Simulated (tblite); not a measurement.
Species: C5H6O2S2.
Atom-mapped SMILES: `[CH3:1][S@@:2](=[O:3])[c:4]1[cH:5][s:6][cH:7][c:8]1[OH:9]` (hydrogens: H10, H11, H12 on C1; H13 on C5; H14 on C7; H15 on O9)

Geometry (GFN2-xTB, Å), atoms numbered from 1 in this order:
```
atom  x, y, z in Å
C1    -2.212   -0.067   -0.403
S2    -1.261    0.548    1.058
O3    -1.188   -0.604    1.981
C4     0.330    0.534    0.199
C5     0.799    1.560   -0.557
S6     2.342    1.211   -1.221
C7     2.371   -0.328   -0.456
C8     1.241   -0.564    0.274
O9     1.019   -1.697    0.960
H10   -3.240   -0.219   -0.089
H11   -2.160    0.686   -1.180
H12   -1.786   -1.004   -0.743
H13    0.324    2.498   -0.764
H14    3.211   -0.978   -0.580
H15    0.205   -1.568    1.498
```

Level: GFN2-xTB in tblite, geometry and Hessian alike; calculated harmonic values, unscaled, isolated species. Against measured fundamentals such values can be off by several per cent, at times by over 20. One conformer, not necessarily the lowest.

Harmonic wavenumbers (cm⁻¹): 37.4, 104.7, 146.4, 220.3, 233.5, 282.7, 310.3, 343.3, 372.3, 431.2, 509.6, 550.6, 613.3, 662.5, 704.6, 711.7, 718.0, 742.0, 859.2, 878.9, 885.1, 890.8, 1025.2, 1076.5, 1102.7, 1158.6, 1235.1, 1286.5, 1391.4, 1433.0, 1445.8, 1456.2, 1575.6, 3053.8, 3064.9, 3078.4, 3128.5, 3168.2, 3188.2.

A = 2265, B = 888.6, C = 717.2 MHz; mass 161.981 u (most abundant isotopes); point group C1, symmetry number 1.

What is the zero-point energy?

½Σν̃ = 22038 cm⁻¹ = 263.64 kJ/mol.

Entropy at 400 K, 1 bar (ideal gas, RRHO, classical rotation)?

Translation 178.41, rotation 128.30, vibration 146.76: S = 453.5 J/(mol K).

And Cp and H(400 K) − H(0)?

Cp = 188.89 J/(mol K), of which vibrations give 155.63 (their classical limit is 39 R = 324.3); H(400 K) − H(0) = 44.81 kJ/mol without the zero-point energy, 31.51 from vibrations.

What must be added to the electronic energy to get the Gibbs energy at 400 K and 1 bar?

ZPE + [H(400 K) − H(0)] − T·S = 263.64 + 44.81 − 181.39 = 127.06 kJ/mol.

Blend soft modes into free rotors: weight 1/[1 + (100 cm⁻¹/ν̃)⁴] for the oscillator and the rest for a rotor with moment μB/(μ + B), μ = h/(8π²ν), B = 10⁻⁴⁴ kg m². What vibrational entropy results?

137.19 J/(mol K) in place of 146.76, which changes −T·S at 400 K by +3.83 kJ/mol.

Hindered rotation and anharmonicity are outside this model. Other conformers, if any are populated, would add a mixing term that is left out. The structure is chiral; the term R ln 2 for an equal mix with its mirror image is left out.

The GFN2-xTB harmonic vibrations run behind this (15 atoms in its input) took 0.41 s of wall time on one thread of AMD EPYC 9R45. The host was shared with other jobs.
